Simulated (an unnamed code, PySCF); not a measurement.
Torsion N1–Se2–O3–H6 in H3NOSe (SMILES N[Se]O); at each angle all else is relaxed with GFN2-xTB, and the levels are single points there.
Geometry at 270° (charge 0, multiplicity 1):
```xyz
6

N     -1.006     0.024    -0.077
Se     0.495    -0.405     0.879
O      1.693    -0.249    -0.453
H     -1.734    -0.676    -0.006
H     -1.382     0.933     0.165
H      1.804    -1.085    -0.914
```

On the grid 0° to 330°, 180° is the highest and 270° the lowest point at MP2/CBS(cc-pVTZ, cc-pVQZ) + ΔCCSD(T)/cc-pVTZ.

Correlated levels freeze the cores. Filled d and f shells under p-block atoms count as core. CBS: X⁻³ extrapolation of the correlation energy, Hartree–Fock from the larger set. Rows in 3-21G, 6-31G* carry no dispersion term and start afresh at each structure (6-31G* with six Cartesian d functions); the Pople sets are all-electron and without relativity. MP2/6-31G* freezes PySCF's default core, which leaves 3d correlated.

Run with the unnamed code (Gaussian basis) for Hartree–Fock, density functionals and correlated methods; PySCF for 3-21G rows, 6-31G* rows, the dispersion terms.

```
level                                         energy at 180° less that at 270° (kJ/mol)
--------------------------------------------  -----------------------------------------
HF/3-21G                                                                           26.3
HF/cc-pVQZ                                                                         21.0
PBE/def2-TZVPP                                                                     23.4
r2SCAN-D3(BJ)/def2-TZVPP                                                           22.4
B3LYP-D4/def2-TZVPP                                                                22.0
MP2/6-31G*                                                                            …
MP2/CBS(cc-pVTZ, cc-pVQZ)                                                          21.7
CCSD(T)/cc-pVDZ                                                                       …
MP2/CBS(cc-pVTZ, cc-pVQZ) + ΔCCSD(T)/cc-pVTZ                                       22.3
```

Task: Complete the blanks.

Result: 
- MP2/6-31G*, energy at 180° less that at 270° (kJ/mol): 27.6
- CCSD(T)/cc-pVDZ, energy at 180° less that at 270° (kJ/mol): 25.6

The unnamed code is a quantum-chemistry and plane-wave program.
